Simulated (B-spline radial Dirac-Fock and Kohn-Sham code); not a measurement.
**Two-hole binding energies of Np⁵⁺**

System: the Np⁵⁺ ion, [Rn] 5f1 7p1 (an excited configuration).

The computed values come from a radial finite-basis atomic code: ΔSCF Dirac-Fock with Breit, self-energy and vacuum polarisation, finite nucleus, configuration average. U is the two-hole binding energy less the two single-hole energies, the effective repulsion of the holes after relaxation. Each two-hole energy is an average over J within one jj subconfiguration.

| holes | E(a) (eV) | E(b) (eV) | E(ab) (eV) | U (eV) |
| --- | --- | --- | --- | --- |
| 1s⁻¹ 2p3/2⁻¹ | 118740.7 | 17687.8 | 136887.7 | 459.3 |
| 1s⁻¹ 3d3/2⁻¹ | 118740.7 | 3931.5 | 122822.0 | 149.9 |
| 2s⁻¹ 2p1/2⁻¹ | 22511.1 | 21678.5 | 44511.0 | 321.4 |
| 2p1/2⁻² | 21678.5 | 21678.5 | ? | ? |
| 2s⁻¹ 3p1/2⁻¹ | 22511.1 | 5451.7 | 28110.0 | 147.3 |
| 2p1/2⁻¹ 3d5/2⁻¹ | 21678.5 | 3746.4 | 25566.1 | 141.3 |
| 2p3/2⁻¹ 3s⁻¹ | 17687.8 | 5827.7 | 23649.8 | 134.3 |
| 3d3/2⁻¹ 3d5/2⁻¹ | 3931.5 | 3746.4 | 7786.9 | 109.1 |
| 3d5/2⁻² | 3746.4 | 3746.4 | 7598.6 | 105.9 |
| 4d3/2⁻¹ 4d5/2⁻¹ | 898.8 | 853.7 | 1796.1 | 43.6 |
| 4d5/2⁻² | 853.7 | 853.7 | 1750.0 | 42.6 |
| 4f5/2⁻² | 494.2 | 494.2 | 1032.6 | 44.2 |
| 5p3/2⁻² | 292.4 | 292.4 | 608.6 | 23.8 |
| 5d3/2⁻¹ 5d5/2⁻¹ | 186.7 | 177.6 | 386.2 | 21.9 |

Question: Give the missing two-hole energy and U.

Answer: E(ab) = 43797.0 eV and U = 440.0 eV.
